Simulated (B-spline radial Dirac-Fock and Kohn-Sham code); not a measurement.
No⁴²⁺: scattering cross sections and density moments

System: nobelium as No⁴²⁺ in the configuration [Kr] 4d10 4f14.

Method: configuration-average Dirac-Fock orbitals. Computed with a radial atomic solver.

```
Sum of ⟨r⟩                          : 11.80 bohr
Sum of ⟨r²⟩                         : 3.352 bohr²
Sum of ⟨1/r⟩                        : 898.95 per bohr
Langevin diamagnetic susceptibility : -2.65 × 10⁻⁶ cm³/mol
Lamb shielding (α²/3)Σ⟨1/r⟩         : 15960 ppm
```

Coherent scattering is the Thomson cross section weighted by f₀², without anomalous dispersion; incoherent scattering is Klein-Nishina weighted by S. The Lamb formula is the non-relativistic shielding expression. Electron correlation is left out. A dash stands where the photon energy is too low for the impulse approximation behind that column.

```csv
hν (keV),coherent (b),incoherent (b),incoherent per electron (b)
2,2369,–,–
5,2243,–,–
10,1876,–,–
20,1119,7.826,0.130
30,693.2,11.69,0.195
50,351.8,16.76,0.279
500,7.115,16.42,0.274
1000,1.918,12.38,0.206
```

Incoherent scattering overtakes coherent scattering between 50 and 500 keV.
